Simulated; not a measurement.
Initial-state core-level shifts of neutral darmstadtium when its valence configuration changes from [Rn] 5f14 6d9 7s1. All-electron calculation, Dirac Kohn-Sham, PBEsol, spin-unpolarised, spherical densities, point nucleus; open shells are shared between the two j in proportion to 2j + 1. Program: a radial shooting solver on a logarithmic mesh with Libxc functionals. Shifts are changes of the shell-averaged eigenvalues in eV (positive: less bound).

valence,2s,4d,4f,6s
5f14 6d8 7s1 7p1,-3.844,-3.830,-3.829,-3.806
5f14 6d9 7p1,-2.236,-2.247,-2.248,-2.248
5f14 6d8.5 7s1.5,-0.754,-0.744,-0.743,-0.735
5f14 6d8 7s2,-1.548,-1.526,-1.524,-1.506
5f14 6d7 7s2 7p1,-5.590,-5.545,-5.542,-5.478
5f13 6d9 7s2,-9.746,-10.180,-10.298,-5.602
5f13.5 6d9 7s1 7p0.5,-6.012,-6.237,-6.295,-3.985
5f14 6d10,+1.383,+1.367,+1.365,+1.360
5f13.5 6d9.5 7s1,-4.003,-4.233,-4.292,-1.993

Time and hardware: 10 timed runs behind this took 0.23 to 0.25 s of wall time each (median 0.23 s), on one thread (processor not recorded).
